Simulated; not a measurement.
Born–Oppenheimer molecular dynamics of CH6BFO (10 atoms, charge 0, multiplicity 1). It starts at the highest image of a converged band, a first-order saddle point between two minima.

Level of theory: RKS PBE-D4/6-31G*.

```yaml
ensemble: NVE (velocity Verlet)
time_step: 0.5 fs
steps_asked: 200
starting_velocities_drawn_for: 300 K
seed: 7620
```

Frames 1 fs apart, positions in Å.

Velocities at 10 fs (Å/ps):

```
B 1.37 -1.41 -4.28
H -14.84 2.92 -5.20
C -2.21 0.35 2.62
H 6.27 -13.37 -3.77
H 3.46 10.98 -2.40
H 1.99 22.02 4.83
O 0.10 -2.41 0.28
H -26.23 0.11 1.32
F 1.11 0.63 1.69
H 18.42 14.67 -16.37
```

```xyz
10
Properties=species:S:1:pos:R:3 time_fs=10 energy_less_start_eV=0.144 T=162
B 0.027 -0.294 -0.022
H 0.020 -0.241 1.219
C 1.422 -0.090 -0.763
H 1.819 -0.912 -1.337
H 1.309 0.744 -1.454
H 2.186 0.173 -0.032
O -1.080 -0.602 -0.782
H -1.862 -0.626 -0.160
F -0.115 2.213 0.780
H 0.247 1.429 1.139
10
Properties=species:S:1:pos:R:3 time_fs=11 energy_less_start_eV=0.135 T=171
B 0.029 -0.296 -0.027
H 0.003 -0.238 1.212
C 1.420 -0.090 -0.760
H 1.825 -0.929 -1.342
H 1.312 0.757 -1.457
H 2.190 0.196 -0.026
O -1.081 -0.605 -0.781
H -1.885 -0.627 -0.162
F -0.114 2.214 0.781
H 0.267 1.440 1.125
10
Properties=species:S:1:pos:R:3 time_fs=12 energy_less_start_eV=0.127 T=179
B 0.030 -0.297 -0.032
H -0.017 -0.237 1.202
C 1.417 -0.089 -0.757
H 1.829 -0.948 -1.348
H 1.316 0.770 -1.463
H 2.195 0.219 -0.021
O -1.081 -0.607 -0.779
H -1.898 -0.627 -0.175
F -0.113 2.215 0.783
H 0.291 1.444 1.116
10
Properties=species:S:1:pos:R:3 time_fs=13 energy_less_start_eV=0.119 T=186
B 0.033 -0.300 -0.037
H -0.039 -0.236 1.190
C 1.415 -0.088 -0.753
H 1.829 -0.964 -1.351
H 1.321 0.781 -1.467
H 2.199 0.240 -0.018
O -1.082 -0.609 -0.777
H -1.899 -0.629 -0.197
F -0.113 2.217 0.784
H 0.317 1.440 1.112
10
Properties=species:S:1:pos:R:3 time_fs=14 energy_less_start_eV=0.125 T=180
B 0.035 -0.302 -0.043
H -0.063 -0.236 1.177
C 1.413 -0.086 -0.751
H 1.825 -0.974 -1.348
H 1.325 0.786 -1.469
H 2.201 0.257 -0.019
O -1.084 -0.611 -0.774
H -1.893 -0.631 -0.224
F -0.112 2.219 0.785
H 0.344 1.436 1.109
10
Properties=species:S:1:pos:R:3 time_fs=15 energy_less_start_eV=0.147 T=160
B 0.036 -0.305 -0.048
H -0.087 -0.237 1.164
C 1.412 -0.085 -0.748
H 1.815 -0.974 -1.339
H 1.329 0.784 -1.469
H 2.199 0.270 -0.025
O -1.085 -0.613 -0.771
H -1.885 -0.633 -0.252
F -0.111 2.220 0.786
H 0.366 1.437 1.106
10
Properties=species:S:1:pos:R:3 time_fs=16 energy_less_start_eV=0.156 T=151
B 0.037 -0.308 -0.054
H -0.110 -0.238 1.152
C 1.412 -0.082 -0.746
H 1.802 -0.967 -1.324
H 1.332 0.775 -1.466
H 2.194 0.278 -0.033
O -1.086 -0.615 -0.768
H -1.885 -0.636 -0.272
F -0.110 2.221 0.787
H 0.383 1.446 1.102
10
Properties=species:S:1:pos:R:3 time_fs=17 energy_less_start_eV=0.139 T=166
B 0.038 -0.311 -0.059
H -0.132 -0.240 1.142
C 1.413 -0.079 -0.745
H 1.786 -0.955 -1.305
H 1.333 0.762 -1.463
H 2.187 0.280 -0.044
O -1.086 -0.616 -0.766
H -1.898 -0.640 -0.281
F -0.109 2.222 0.788
H 0.394 1.462 1.095
10
Properties=species:S:1:pos:R:3 time_fs=18 energy_less_start_eV=0.144 T=162
B 0.037 -0.315 -0.064
H -0.152 -0.242 1.135
C 1.414 -0.076 -0.744
H 1.770 -0.943 -1.286
H 1.333 0.746 -1.461
H 2.182 0.279 -0.054
O -1.085 -0.618 -0.765
H -1.920 -0.645 -0.281
F -0.107 2.223 0.790
H 0.400 1.483 1.087
10
Properties=species:S:1:pos:R:3 time_fs=19 energy_less_start_eV=0.194 T=114
B 0.036 -0.318 -0.068
H -0.169 -0.244 1.131
C 1.415 -0.072 -0.742
H 1.758 -0.935 -1.270
H 1.331 0.732 -1.464
H 2.179 0.275 -0.060
O -1.083 -0.620 -0.765
H -1.944 -0.650 -0.276
F -0.105 2.224 0.791
H 0.406 1.503 1.081
10
Properties=species:S:1:pos:R:3 time_fs=20 energy_less_start_eV=0.231 T=79
B 0.035 -0.321 -0.071
H -0.181 -0.247 1.129
C 1.415 -0.068 -0.741
H 1.750 -0.938 -1.259
H 1.327 0.722 -1.474
H 2.182 0.271 -0.060
O -1.082 -0.622 -0.766
H -1.959 -0.655 -0.271
F -0.104 2.225 0.792
H 0.416 1.516 1.079
10
Properties=species:S:1:pos:R:3 time_fs=21 energy_less_start_eV=0.206 T=102
B 0.032 -0.323 -0.073
H -0.189 -0.250 1.130
C 1.415 -0.063 -0.739
H 1.748 -0.950 -1.254
H 1.321 0.717 -1.490
H 2.191 0.265 -0.055
O -1.082 -0.624 -0.766
H -1.959 -0.659 -0.269
F -0.103 2.227 0.793
H 0.431 1.521 1.081
```

Of the whole run (100 fs, mean temperature of the second half 153 K): The conserved energy stayed within 0.25 meV per atom of its start (net change 0.032 meV per atom), so the integration is sound. A run of 0.1 ps of so small a system gives no equilibrium averages. The orbitals stay closed-shell, which can raise the energy where a bond breaks towards radicals; this wasn't checked here.

Time of the run: 5.8 min on 1 thread of Arm Neoverse V2, with other jobs on the host, peak memory 0.12 GiB.
